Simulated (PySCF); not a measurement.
Isomers of C11H11N, mass 157.089 u with the commonest isotopes. Theory: PBE0-D3(BJ)/def2-SVP geometry optimisation, gas phase (PySCF). One conformer each, none proved a minimum here; rigid rotors.

Question: Order these by rotational constant C, largest first.
A. `[cH:1]1[cH:2][cH:3][n:4]([C@H:5]2[C@H:6]3[CH:7]=[CH:8][C@@H:9]2[CH:10]=[CH:11]3)[cH:12]1` with C3–N4–C5–C6 26°
B. `[CH2:1]=[CH:2][C:3]1=[C:4]([C@@H:5]([CH3:6])[C:7]#[N:8])[C:9](=[CH2:10])[C:11]1=[CH2:12]` with C1–C2–C3–C4 177°, C3–C4–C5–C6 -106°
C. `[CH2:1]=[CH:2][C@@H:3]1[C@H:4]([C:5]#[N:6])[C@@:7]12[CH:8]=[CH:9][CH:10]=[C:11]2[CH3:12]` with C1–C2–C3–C4 -35°
D. `[CH2:1]=[C:2]=[C:3]([CH3:4])/[CH:5]=[N:6]/[c:7]1[cH:8][cH:9][cH:10][cH:11][cH:12]1` with C2–C3–C5–N6 180°, C5–N6–C7–C8 143°
E. `[cH:1]1[cH:2][c:3]2[cH:4][c:5]([CH:6]3[CH2:7][CH2:8]3)[cH:9][cH:10][n:11]2[cH:12]1` with C4–C5–C6–C7 38°

Answer: C (744.9 MHz), A (684.3 MHz), B (521.5 MHz), E (499.9 MHz), D (363.9 MHz).

Question: Order these by out-of-plane moment Σ m c² = (Ia + Ib − Ic)/2, smallest first.
A. `[CH2:1]=[CH:2][C@@H:3]1[C@H:4]([C:5]#[N:6])[C@@:7]12[CH:8]=[CH:9][CH:10]=[C:11]2[CH3:12]` with C1–C2–C3–C4 -35°
B. `[CH2:1]=[C:2]=[C:3]([CH3:4])/[CH:5]=[N:6]/[c:7]1[cH:8][cH:9][cH:10][cH:11][cH:12]1` with C2–C3–C5–N6 180°, C5–N6–C7–C8 143°
C. `[cH:1]1[cH:2][cH:3][n:4]([C@H:5]2[C@H:6]3[CH:7]=[CH:8][C@@H:9]2[CH:10]=[CH:11]3)[cH:12]1` with C3–N4–C5–C6 26°
D. `[cH:1]1[cH:2][c:3]2[cH:4][c:5]([CH:6]3[CH2:7][CH2:8]3)[cH:9][cH:10][n:11]2[cH:12]1` with C4–C5–C6–C7 38°
E. `[CH2:1]=[CH:2][C:3]1=[C:4]([C@@H:5]([CH3:6])[C:7]#[N:8])[C:9](=[CH2:10])[C:11]1=[CH2:12]` with C1–C2–C3–C4 177°, C3–C4–C5–C6 -106°

Answer: D (19.85 u·Å²), B (26.32 u·Å²), E (36.39 u·Å²), C (79.83 u·Å²), A (160.56 u·Å²).

Question: Order these by radius of gyration √(Σ m r²/M), largest first.
A. `[cH:1]1[cH:2][cH:3][n:4]([C@H:5]2[C@H:6]3[CH:7]=[CH:8][C@@H:9]2[CH:10]=[CH:11]3)[cH:12]1` with C3–N4–C5–C6 26°
B. `[CH2:1]=[CH:2][C@@H:3]1[C@H:4]([C:5]#[N:6])[C@@:7]12[CH:8]=[CH:9][CH:10]=[C:11]2[CH3:12]` with C1–C2–C3–C4 -35°
C. `[CH2:1]=[C:2]=[C:3]([CH3:4])/[CH:5]=[N:6]/[c:7]1[cH:8][cH:9][cH:10][cH:11][cH:12]1` with C2–C3–C5–N6 180°, C5–N6–C7–C8 143°
D. `[cH:1]1[cH:2][c:3]2[cH:4][c:5]([CH:6]3[CH2:7][CH2:8]3)[cH:9][cH:10][n:11]2[cH:12]1` with C4–C5–C6–C7 38°
E. `[CH2:1]=[CH:2][C:3]1=[C:4]([C@@H:5]([CH3:6])[C:7]#[N:8])[C:9](=[CH2:10])[C:11]1=[CH2:12]` with C1–C2–C3–C4 177°, C3–C4–C5–C6 -106°

Answer: C (3.001 Å), D (2.562 Å), E (2.530 Å), B (2.311 Å), A (2.282 Å).

```json
{"SMILES": "c1ccn([C@H]2[C@H]3C=C[C@@H]2C=C3)c1", "point group": "C1", "Ia (u·Å²)": "203.20", "Ib (u·Å²)": "695.03", "Ic (u·Å²)": "738.58", "κ": "-0.95", "μa (D)": "2.21", "μb (D)": "0.07", "μc (D)": "0.20"}
{"SMILES": "C=C=C(C)/C=N/c1ccccc1", "point group": "C1", "Ia (u·Å²)": "196.12", "Ib (u·Å²)": "1245.41", "Ic (u·Å²)": "1388.89", "κ": "-0.96", "μa (D)": "1.05", "μb (D)": "1.12", "μc (D)": "0.33"}
{"SMILES": "c1cc2cc(C3CC3)ccn2c1", "point group": "near Cs", "Ia (u·Å²)": "198.94", "Ib (u·Å²)": "851.81", "Ic (u·Å²)": "1011.06", "κ": "-0.91", "μa (D)": "0.96", "μb (D)": "1.25", "μc (D)": "0.01"}
{"SMILES": "C=C[C@@H]1[C@H](C#N)[C@@]12C=CC=C2C", "point group": "C1", "Ia (u·Å²)": "344.94", "Ib (u·Å²)": "654.60", "Ic (u·Å²)": "678.41", "κ": "-0.92", "μa (D)": "1.40", "μb (D)": "3.03", "μc (D)": "0.09"}
{"SMILES": "C=CC1=C([C@@H](C)C#N)C(=C)C1=C", "point group": "C1", "Ia (u·Å²)": "436.97", "Ib (u·Å²)": "604.94", "Ic (u·Å²)": "969.14", "κ": "-0.01", "μa (D)": "1.54", "μb (D)": "2.20", "μc (D)": "0.98"}
```

Cost: 5 timed runs behind this (PBE0-D3(BJ)/def2-SVP geometry optimisation; inputs of 23 atoms) took 3.5 to 9.5 min of wall time each (median 4.4 min), on one thread of various AMD EPYC, Arm Neoverse and Intel Xeon processors (where recorded). Some hosts were shared with other jobs.
